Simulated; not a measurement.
Calculated with an electronic-structure code (gas phase, PBE0-D4/def2-TZVP geometries, no zero-point term in ΔE). CCSD(T)/CBS is the MP2 limit (def2-TZVPP, def2-QZVPP) plus CCSD(T) − MP2 in def2-TZVPP, frozen cores. This one scheme is used for every species. DFT in def2-TZVPP. B3LYP here is the variant with VWN-RPA as its local correlation; programs differ in this. Each species was taken in one conformer, which may not be the lowest.

`CB[SiH](N)N` + CH₃NH₂ → `CN[SiH](N)N` + `BC`  (cleavage of the Si–B bond)

`CB[SiH](N)N`:

```xyz
14

C     1.047    1.238    1.406
B     0.426   -0.171    1.187
Si   -0.274   -0.869   -0.575
N     0.323    0.146   -1.827
N    -2.002   -0.837   -0.655
H     0.826    1.686    2.378
H     0.876    1.968    0.612
H     2.134    1.040    1.425
H     0.341   -0.892    2.148
H     0.029   -2.326   -0.749
H     0.136   -0.037   -2.799
H     1.174    0.668   -1.702
H    -2.532   -1.637   -0.347
H    -2.506    0.021   -0.502
```

CH₃NH₂:

```xyz
7

C     0.105   -0.531    0.173
N    -0.126    0.698   -0.567
H     0.048   -0.440    1.267
H     1.093   -0.924   -0.077
H    -0.624   -1.283   -0.138
H     0.547    1.406   -0.301
H    -1.042    1.074   -0.357
```

`CN[SiH](N)N`:

Z-matrix (Å, degrees):
```
C
N 1 1.445
H 1 1.098 2 113.1
H 1 1.096 2 111.5 3 -121.6
H 1 1.091 2 109.2 3 119.6
Si 2 1.709 1 126.7 3 -97.9
H 2 1.008 1 113.9 3 59.6
N 6 1.717 2 103.5 1 -171.2
N 6 1.715 2 105.4 1 -41.1
H 6 1.493 2 119.5 1 74.2
H 8 1.007 6 119.8 2 -156.7
H 8 1.007 6 121.2 2 56.4
H 9 1.007 6 121.9 2 -54.8
H 9 1.006 6 120.1 2 155.4
```

`BC`:

Cartesian coordinates in Å:
```
B -0.601 0.064 -0.638
C 0.470 -0.124 0.464
H -0.303 0.474 -1.724
H -1.762 -0.132 -0.409
H 1.483 -0.308 0.101
H 0.503 0.864 0.958
H 0.210 -0.838 1.248
```

| level | ΔE (kJ/mol) | difference from CCSD(T)/CBS |
| --- | --- | --- |
| PBE-D4 | -84.8 | 16.9 |
| r2SCAN-D4 | -98.6 | 3.1 |
| ωB97M-V | -106.5 | -4.8 |
| B2PLYP | -104.2 | -2.5 |
| r2SCAN | -98.3 | 3.4 |
| B3LYP | -98.8 | 2.9 |
| HF/def2-TZVPP | -113.4 | -11.7 |
| MP2/def2-TZVPP | -110.6 | -8.9 |
| SCS-MP2/def2-TZVPP | -109.4 | -7.7 |
| CCSD(T)/def2-TZVPP | -102.3 | -0.6 |
| HF/def2-QZVPP | -113.9 | -12.2 |
| MP2/def2-QZVPP | -110.5 | -8.8 |
| SCS-MP2/def2-QZVPP | -109.2 | -7.5 |
| HF/CBS(def2) | -114.0 | -12.3 |
| MP2/CBS(def2) | -110.0 | -8.3 |
| CCSD/CBS(def2) | -102.9 | -1.2 |
| CCSD(T)/CBS | -101.7 | 0 |

Largest T1 diagnostic among the species: 0.011.

From PBE to PBE0 (25 % exact exchange), in def2-TZVPP and without D4, ΔE moves by −8.2 kJ/mol.

CCSD(T)/CBS has its own doubt, a few kJ/mol and more with outer-core shells, so smaller differences from it don't rank the levels.

Wall-clock times of runs on species here (7 to 14 atoms): PBE-D4/def2-TZVPP single point (4 runs), 1.1 to 3 s each on 2 to 4 threads; r2SCAN-D4/def2-TZVPP single point (4 runs), 1.9 to 5.5 s each on 2 to 4 threads; CCSD(T)/def2-QZVPP single point, 6.5 s on one NVIDIA H100 GPU, with 2 threads; wB97M-V/def2-TZVPP single point (4 runs), 3.8 to 14 s each on 2 to 4 threads; MP2/def2-QZVPP single point (3 runs), 4.9 to 32 s each on 2 to 4 threads; CCSD(T)/def2-TZVPP single point (4 runs), 7 s to 4.9 min each on 2 to 4 threads. They ran on Arm Neoverse V1 or Arm Neoverse V2 (where recorded). Some hosts and some GPUs were shared, so the times are rough. The program was a development build.
